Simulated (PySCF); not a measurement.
C5H5, charge +1, singlet, at a GFN2-xTB geometry (a state made from the parent by changing its charge). Base run: MP2/3-21G (PySCF).

Input for PySCF:
```python
from pyscf import gto, scf, mp

mol = gto.Mole()
mol.atom = '''
    C    -0.532056   -0.863457    0.143886
    C     0.604183   -1.180114   -0.354385
    C     1.059436    0.254638   -0.272725
    C     0.084610    1.121496    0.090471
    C    -1.197244    0.376598    0.363526
    H     1.177868   -2.036256   -0.638436
    H     2.100666    0.462610   -0.461339
    H     0.188987    2.180841    0.248238
    H    -2.003559    0.583503   -0.346066
    H    -1.577534    0.554329    1.372966
'''
mol.basis = '3-21g'
mol.charge = 1
mol.spin = 0
mol.verbose = 5
mol.build()

mf = scf.RHF(mol)
mf.kernel()

pt = mp.MP2(mf, frozen=5)
pt.kernel()
print('E(MP2) = %.10f' % pt.e_tot)
```

Each row names what was changed in the base input (with any setting that the change needs).

```csv
change,basis functions,E (Eh),MP2 correlation (Eh),SCF-reference HOMO (eV),SCF-reference HOMO-LUMO gap (eV)
base,55,-191.16419,-0.42654,-15.57,10.34
basis = pcseg-0,55,…,…,…,…
basis = 6-31G,55,-192.16827,-0.42248,-15.40,10.32
basis = def2-SV(P),80,…,…,…,10.27
basis = 6-31G*,80,-192.43467,-0.60462,-15.27,10.33
basis = 6-31G**,95,-192.47199,-0.63203,-15.26,10.34
basis = pc-1,95,-192.40101,-0.63251,-15.42,10.15
basis = cc-pVDZ,95,-192.47168,-0.62637,-15.31,10.28
basis = def2-SVP,95,-192.31030,-0.62817,-15.45,10.27
basis = 6-31+G*,…,…,…,-15.31,…
basis = 6-311G**,…,…,…,…,…
basis = def2-SVPD,140,-192.33792,-0.64845,-15.37,10.16
basis = 6-311++G**,145,-192.53705,-0.66390,-15.31,10.13
```

Q: Some entries are withheld; supply them.

A: 
- basis = pcseg-0, E (Eh): -191.68962
- basis = pcseg-0, MP2 correlation (Eh): -0.43163
- basis = pcseg-0, SCF-reference HOMO (eV): -15.79
- basis = pcseg-0, SCF-reference HOMO-LUMO gap (eV): 10.25
- basis = def2-SV(P), E (Eh): -192.26373
- basis = def2-SV(P), MP2 correlation (Eh): -0.59828
- basis = def2-SV(P), SCF-reference HOMO (eV): -15.49
- basis = 6-31+G*, basis functions: 100
- basis = 6-31+G*, E (Eh): -192.43972
- basis = 6-31+G*, MP2 correlation (Eh): -0.60767
- basis = 6-31+G*, SCF-reference HOMO-LUMO gap (eV): 10.11
- basis = 6-311G**, basis functions: 120
- basis = 6-311G**, E (Eh): -192.53405
- basis = 6-311G**, MP2 correlation (Eh): -0.66219
- basis = 6-311G**, SCF-reference HOMO (eV): -15.32
- basis = 6-311G**, SCF-reference HOMO-LUMO gap (eV): 10.26

Totals compare only among sets that treat the same electrons; sets with core potentials leave the core out.
